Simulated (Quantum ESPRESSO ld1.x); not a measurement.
Problem. The mean radii <r> (bohr) of the occupied orbitals of an atom or ion are listed with their occupations. Calculated with ld1.x of Quantum ESPRESSO 7.5: Dirac Kohn-Sham, PBE, spin-unpolarised, spherical densities, point nucleus.

| orbital | occ. | <r> |
|---|---|---|
| 1s1/2 | 2 | 0.01503 |
| 2s1/2 | 2 | 0.06249 |
| 2p1/2 | 2 | 0.05102 |
| 2p3/2 | 4 | 0.06045 |
| 3s1/2 | 2 | 0.1625 |
| 3p1/2 | 2 | 0.1532 |
| 3p3/2 | 4 | 0.1703 |
| 3d3/2 | 4 | 0.1475 |
| 3d5/2 | 6 | 0.1526 |
| 4s1/2 | 2 | 0.3564 |
| 4p1/2 | 2 | 0.3563 |
| 4p3/2 | 4 | 0.3915 |
| 4d3/2 | 4 | 0.3923 |
| 4d5/2 | 6 | 0.4033 |
| 4f5/2 | 6 | 0.4043 |
| 4f7/2 | 8 | 0.4101 |
| 5s1/2 | 2 | 0.7693 |
| 5p1/2 | 2 | 0.8112 |
| 5p3/2 | 4 | 0.8950 |
| 5d3/2 | 4 | 1.053 |
| 5d5/2 | 6 | 1.087 |
| 6s1/2 | 2 | 1.798 |
| 6p1/2 | 1 | 2.056 |
| 6p3/2 | 2 | 2.291 |
| 5f5/2 | 0.428571 | 3.192 |
| 5f7/2 | 0.571429 | 3.275 |

Name the element and its charge. Open shells, if any, are shared by 2j + 1.

Solution. Z = 86, radon, charge +2: Rn2+ in [Hg] 6p3 5f1. The 1s radius gives Z: for a bare nucleus <r> = (2 gamma + 1)/(2Z) with gamma = sqrt(1 - (Z/c)^2), 0.01487 bohr for Z = 86, and screening makes it slightly larger (0.01503 here). The occupations add up to 84, and the charge is Z minus that.

Timing: the run behind this took 0.99 s on one thread (processor not recorded).
